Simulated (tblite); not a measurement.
A geometry optimisation, step by step.

Species: C₅H₁₀SSi.
SMILES with atom numbers: `[SH:1][C@:2]12[CH2:3][SiH2:4][C@H:5]([CH2:6]1)[CH2:7]2` (hydrogens: H8 on S1; H9, H10 on C3; H11, H12 on Si4; H13 on C5; H14, H15 on C6; H16, H17 on C7)

Computed with GFN2-xTB (tblite), gas phase: L-BFGS steps from a force-field or distance-geometry start until the largest atomic force falls under 0.01 eV/Å. 6 of its 28 geometries are shown.

Step 0: E = -563.9774 eV, largest atomic force 2.465 eV/Å
```
atom  x, y, z in Å  |  force x, y, z in eV/Å
S1      2.377   -0.839   -0.830    0.413  -0.368  -0.094
C2      0.727   -0.292   -0.306    0.510   1.118  -0.208
C3     -0.057   -1.338    0.514   -0.968   0.960  -0.319
Si4    -1.716   -0.370    0.859    1.471   1.543  -1.237
C5     -0.739    1.172   -0.229   -0.007  -1.613   0.515
C6     -0.122    0.369   -1.438   -0.850  -0.019   1.257
C7      0.715    1.131    0.358   -1.547  -0.666   0.856
H8      2.918   -1.022    0.387   -0.230   0.078  -0.144
H9     -0.276   -2.240   -0.069    0.442   0.179   0.128
H10     0.419   -1.595    1.459    0.308  -0.075  -0.286
H11    -1.872    0.053    2.278   -0.082  -0.225  -0.481
H12    -2.887   -0.870    0.095    0.312   0.140   0.372
H13    -1.332    2.081   -0.336    0.514   0.022  -0.256
H14     0.435    0.995   -2.155   -0.015  -0.293   0.581
H15    -0.795   -0.273   -1.998   -0.055  -0.179  -0.016
H16     0.803    1.174    1.464   -0.018  -0.129  -0.502
H17     1.396    1.877   -0.065   -0.199  -0.472  -0.167
```

Step 5: E = -564.6084 eV, largest atomic force 0.375 eV/Å
```
atom  x, y, z in Å  |  force x, y, z in eV/Å
S1      2.396   -0.863   -0.845   -0.066   0.030   0.006
C2      0.748   -0.265   -0.308    0.012   0.017  -0.040
C3     -0.062   -1.279    0.488   -0.188  -0.020   0.047
Si4    -1.654   -0.249    0.782    0.202  -0.250   0.031
C5     -0.773    1.123   -0.196    0.194  -0.014  -0.089
C6     -0.166    0.345   -1.383   -0.017  -0.100   0.089
C7      0.650    1.099    0.395    0.009  -0.218   0.165
H8      2.895   -1.014    0.382   -0.076   0.019  -0.028
H9     -0.232   -2.200   -0.065    0.042   0.033  -0.213
H10     0.436   -1.580    1.405    0.185   0.111   0.116
H11    -1.873    0.033    2.198   -0.008   0.095   0.008
H12    -2.828   -0.834    0.142   -0.040   0.068  -0.064
H13    -1.267    2.066   -0.362    0.029   0.330  -0.175
H14     0.407    0.971   -2.066   -0.031   0.141   0.052
H15    -0.800   -0.303   -1.980   -0.070  -0.223   0.122
H16     0.793    1.149    1.474   -0.109  -0.165   0.062
H17     1.325    1.813   -0.069   -0.067   0.149  -0.091
```

Step 11: E = -564.6506 eV, largest atomic force 0.115 eV/Å
```
atom  x, y, z in Å  |  force x, y, z in eV/Å
S1      2.386   -0.863   -0.853    0.006   0.026  -0.008
C2      0.747   -0.264   -0.307    0.023   0.005  -0.038
C3     -0.053   -1.287    0.488   -0.063   0.090  -0.014
Si4    -1.643   -0.259    0.782   -0.013  -0.024   0.021
C5     -0.773    1.126   -0.195    0.059  -0.030  -0.031
C6     -0.174    0.334   -1.373    0.009  -0.045   0.001
C7      0.643    1.088    0.406    0.027  -0.056   0.037
H8      2.873   -1.009    0.378   -0.006  -0.003  -0.001
H9     -0.211   -2.192   -0.102    0.065   0.031   0.090
H10     0.472   -1.560    1.406   -0.016  -0.055  -0.086
H11    -1.871    0.059    2.192    0.018   0.030  -0.023
H12    -2.827   -0.810    0.126    0.023   0.035  -0.022
H13    -1.219    2.093   -0.399   -0.051   0.032   0.009
H14     0.383    0.980   -2.052   -0.074  -0.058  -0.065
H15    -0.804   -0.350   -1.937   -0.016  -0.014  -0.006
H16     0.768    1.099    1.487   -0.008  -0.001   0.034
H17     1.298    1.825   -0.058    0.018   0.037   0.101
```

Step 16: E = -564.6585 eV, largest atomic force 0.079 eV/Å
```
atom  x, y, z in Å  |  force x, y, z in eV/Å
S1      2.389   -0.856   -0.857    0.017   0.008  -0.005
C2      0.751   -0.260   -0.312   -0.012   0.009   0.000
C3     -0.052   -1.279    0.485    0.067  -0.037  -0.016
Si4    -1.643   -0.257    0.783   -0.008   0.043  -0.016
C5     -0.769    1.125   -0.197   -0.007   0.012  -0.002
C6     -0.177    0.326   -1.375   -0.016   0.012  -0.003
C7      0.645    1.084    0.414   -0.033   0.029   0.001
H8      2.865   -1.009    0.376    0.019  -0.010   0.007
H9     -0.194   -2.188   -0.095   -0.053  -0.030  -0.051
H10     0.480   -1.567    1.391    0.008   0.029   0.071
H11    -1.865    0.078    2.191    0.009  -0.003  -0.042
H12    -2.826   -0.795    0.111    0.036   0.022   0.015
H13    -1.212    2.095   -0.405   -0.021  -0.034   0.027
H14     0.357    0.966   -2.076   -0.001  -0.026  -0.027
H15    -0.811   -0.370   -1.923   -0.012   0.005   0.024
H16     0.757    1.080    1.498   -0.017  -0.020  -0.005
H17     1.300    1.838   -0.021    0.025  -0.008   0.022
```

Step 22: E = -564.6608 eV, largest atomic force 0.021 eV/Å
```
atom  x, y, z in Å  |  force x, y, z in eV/Å
S1      2.393   -0.850   -0.858    0.008   0.013   0.001
C2      0.753   -0.258   -0.314    0.000  -0.002   0.006
C3     -0.047   -1.281    0.484   -0.004   0.001   0.002
Si4    -1.638   -0.255    0.780    0.005   0.006  -0.007
C5     -0.768    1.127   -0.199    0.003   0.009   0.005
C6     -0.180    0.325   -1.375   -0.002  -0.001  -0.006
C7      0.643    1.084    0.416    0.007   0.000   0.003
H8      2.868   -1.011    0.375    0.008  -0.005  -0.006
H9     -0.197   -2.189   -0.100    0.004   0.005   0.006
H10     0.481   -1.563    1.395   -0.003   0.002  -0.010
H11    -1.861    0.085    2.183    0.003   0.003   0.015
H12    -2.820   -0.786    0.108   -0.012  -0.009  -0.010
H13    -1.218    2.094   -0.401   -0.001  -0.001  -0.002
H14     0.349    0.955   -2.089    0.014   0.003   0.002
H15    -0.818   -0.375   -1.913   -0.018  -0.011   0.002
H16     0.748    1.070    1.501   -0.013  -0.004   0.009
H17     1.306    1.840   -0.004    0.001  -0.009  -0.010
```

Step 27: E = -564.6609 eV, largest atomic force 0.008 eV/Å
```
atom  x, y, z in Å  |  force x, y, z in eV/Å
S1      2.395   -0.846   -0.858   -0.002   0.006  -0.001
C2      0.753   -0.258   -0.314   -0.002  -0.002   0.003
C3     -0.047   -1.280    0.483   -0.004  -0.003   0.003
Si4    -1.639   -0.254    0.779    0.000  -0.002   0.000
C5     -0.768    1.127   -0.199   -0.003   0.000  -0.003
C6     -0.180    0.325   -1.375    0.001  -0.002   0.003
C7      0.643    1.084    0.417   -0.003  -0.002   0.001
H8      2.870   -1.013    0.374    0.002  -0.003  -0.004
H9     -0.197   -2.189   -0.099    0.001  -0.002   0.000
H10     0.481   -1.562    1.395    0.000  -0.001   0.003
H11    -1.860    0.086    2.184    0.001  -0.001  -0.002
H12    -2.820   -0.786    0.106    0.002   0.000   0.001
H13    -1.219    2.094   -0.401    0.004   0.005  -0.004
H14     0.350    0.954   -2.090   -0.004  -0.004   0.000
H15    -0.821   -0.375   -1.910    0.004   0.004  -0.002
H16     0.744    1.068    1.502    0.003   0.005   0.000
H17     1.307    1.838   -0.004    0.000   0.000   0.005
```

Task: Summarise the path.

Result: The energy falls by 15.76 kcal/mol from step 0 to step 27; nine tenths of that is first reached at step 4. It falls at every step. The largest force goes from 2.465 to 0.008 eV/Å. Among the bonds Si4–C5 changes most, from 2.125 to 1.904 Å; the atoms move by 0.102 Å rms after alignment.

What follows is the cost of the whole relaxation. On an Arm Neoverse N1 with one thread, shared host with 64 logical CPUs at a one-minute load of 60, this took 0.35 s of wall time.
